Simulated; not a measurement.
Species: Db2+. Configuration: [Rn] 5f14 6d1 7s1 7p1 (not the ground configuration).

Method: scalar-relativistic Kohn-Sham, BLYP, spin-unpolarised, spherical densities, finite nucleus; Fermi nuclear charge, rms radius 5.96 fm (estimated from 0.836 A^(1/3) + 0.57 fm); computed with a radial shooting solver on a logarithmic mesh with Libxc functionals.

Energy parts (Ry):
part                        energy
total                  -78897.2230
kinetic                 99304.7338
electron-nucleus      -205532.4285
Hartree                 28538.5703
exchange-correlation    -1208.0986

Orbitals (lengths in bohr, moments of r in powers of bohr; r(max) is where P^2 peaks; r(90%) holds 90 % of the orbital's charge):
orbital	occ.	eigenvalue (Ry)	r(90%)	r(max)	<r>	<r^2>
1s	2	-11881.92	0.0208	0.006214	0.01105	0.0001756
2s	2	-2346.306	0.0730	0.03880	0.04635	0.002575
2p	6	-1839.439	0.0743	0.03476	0.04520	0.002515
3s	2	-617.8343	0.177	0.1112	0.1202	0.01660
3p	6	-481.1072	0.192	0.1176	0.1279	0.01900
3d	10	-386.2476	0.181	0.09688	0.1173	0.01606
4s	2	-170.5103	0.368	0.2463	0.2572	0.07468
4p	6	-126.1236	0.408	0.2703	0.2835	0.09125
4d	10	-89.97394	0.431	0.2727	0.2927	0.09842
4f	14	-54.62069	0.428	0.2315	0.2806	0.09105
5s	2	-42.03793	0.725	0.4961	0.5154	0.2969
5p	6	-27.56967	0.836	0.5604	0.5894	0.3898
5d	10	-14.86821	0.977	0.6208	0.6746	0.5163
5f	14	-3.27239	1.39	0.7217	0.8949	0.9535
6s	2	-7.71075	1.57	1.021	1.108	1.369
6p	6	-4.23373	2.01	1.245	1.395	2.185
6d	1	-1.55812	3.14	1.723	2.091	5.015
7s	1	-1.65946	3.84	2.424	2.693	8.080
7p	1	-1.03476	5.10	3.220	3.572	14.22

The highest occupied level is 7p at -14.079 eV. Summed over all electrons, <r^2> = 67.89 bohr^2, which gives a Langevin (diamagnetic) susceptibility term of -53.8 x 10^-6 cm^3/mol.

The run behind this needed 0.16 s (wall time) on one thread (processor not recorded).
